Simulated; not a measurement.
Reaction (cleavage of the Si–Si bond): `[SiH3][SiH2][InH2]` + `CB(O)F` → `CB(F)O[SiH3]` + `[SiH3][InH2]`

Program: an electronic-structure code. Geometries: PBE0-D4/def2-TZVP. ΔE: electronic, gas phase. CBS: MP2 limit from def2 TZ/QZ plus the TZ coupled-cluster correction, frozen cores. DFT in def2-TZVPP. HSE06 is defined as in plane-wave codes. def2 core potentials past Kr. For In outer-core shells are correlated without core-valence functions, which leaves a few kJ/mol of doubt a bond. One conformer a species, not always the lowest.

```
             level  ΔE (kJ/mol)
          HSE06-D4        -53.4
           ωB97X-V        -72.1
              BLYP        -70.3
RPA@PBE/def2-TZVPP        -74.6
       HF/def2-SVP        -86.5
     CCSD/def2-SVP        -64.9
    MP2/def2-TZVPP        -76.0
    MP2/def2-QZVPP        -76.7
```

Task: What does CCSD(T)/CBS give? (Best estimate.)

Result: the program gave: -71.4 kJ/mol. The listed levels differ from it by 18.0, -0.7, 1.1, -3.2, -15.1, 6.5, -4.6, -5.3 kJ/mol.

Largest T1 diagnostic among the species: 0.014.

From PBE to PBE0 (25 % exact exchange), in def2-TZVPP and without D4, ΔE moves by −7.4 kJ/mol. At CCSD(T), def2-SVP lies +9.2 kJ/mol from the extrapolated value and def2-TZVPP −0.0 kJ/mol. In def2-TZVPP, CCSD(T) changes the Hartree–Fock value by +29.8 kJ/mol (the triples alone add +4.2 kJ/mol) and MP2 changes it by +25.3 kJ/mol.

CCSD(T)/CBS has its own doubt, a few kJ/mol and more with outer-core shells, so smaller differences from it don't rank the levels.

Wall-clock times of runs on species here (7 to 11 atoms): PBE0-D4/def2-TZVPP single point (4 runs), 1.1 to 4.4 s each; CCSD(T)/def2-SVP single point (4 runs), 1.1 to 4.8 s each; PBE0-D4/def2-TZVP relaxation (4 runs), 11 to 75 s each; PBE0-D4/def2-TZVP vibrational analysis (4 runs), 37 s to 3 min each. They ran on 2 to 4 threads of Arm Neoverse V1 or Arm Neoverse V2 (where recorded). Some hosts were shared, so the times are rough. The program was a development build.
